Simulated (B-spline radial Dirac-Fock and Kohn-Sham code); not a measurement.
Magnetic form factor of the 4f shell of Es⁴¹⁺

System: einsteinium as Es⁴¹⁺, configuration [Kr] 4d10 4f12.

Model: relativistic Hartree-Fock (Dirac-Fock) wave functions, averaged over the configuration. Program: an atomic code on a B-spline grid. ⟨j_K⟩ is the integral of the 4f radial density with the spherical Bessel function j_K(4πsr), s = sin θ/λ.

Hund's rules give S = 1, L = 5, J = 6 for 4f12, so g = 1.167, and the dipole approximation is F = ⟨j0⟩ + C₂⟨j2⟩ with C₂ = (2 − g)/g = 0.714.

| s (Å⁻¹) | ⟨j0⟩ | ⟨j2⟩ | ⟨j4⟩ | ⟨j6⟩ | F (dipole) |
| --- | --- | --- | --- | --- | --- |
| 0 | 1.0000 | 0.0000 | 0.0000 | 0.0000 | 1.0000 |
| 0.09 | 0.9942 | 0.0023 | 0.0000 | 0.0000 | 0.9959 |
| 0.11 | 0.9914 | 0.0034 | 0.0000 | 0.0000 | 0.9939 |
| 0.13 | 0.9880 | 0.0048 | 0.0000 | 0.0000 | 0.9914 |
| 0.16 | 0.9819 | 0.0072 | 0.0000 | 0.0000 | 0.9870 |
| 0.2 | 0.9718 | 0.0112 | 0.0000 | 0.0000 | 0.9798 |
| 0.25 | 0.9563 | 0.0173 | 0.0001 | 0.0000 | 0.9687 |
| 0.31 | 0.9337 | 0.0262 | 0.0003 | 0.0000 | 0.9523 |
| 0.38 | 0.9019 | 0.0384 | 0.0006 | 0.0000 | 0.9294 |
| 0.47 | 0.8538 | 0.0566 | 0.0014 | 0.0000 | 0.8942 |
| 0.59 | 0.7793 | 0.0838 | 0.0033 | 0.0001 | 0.8391 |
| 0.73 | 0.6819 | 0.1173 | 0.0070 | 0.0003 | 0.7657 |
| 0.9 | 0.5570 | 0.1564 | 0.0143 | 0.0008 | 0.6688 |
| 1.12 | 0.3997 | 0.1974 | 0.0283 | 0.0025 | 0.5407 |
| 1.38 | 0.2394 | 0.2246 | 0.0498 | 0.0067 | 0.3998 |

Radial moments of the shell: ⟨r²⟩ = 0.09684, ⟨r⁴⟩ = 0.01526, ⟨r⁶⟩ = 0.003573 in powers of bohr.

Values without a named source are computed, but for edge energies of neutral atoms, which are taken from tables.
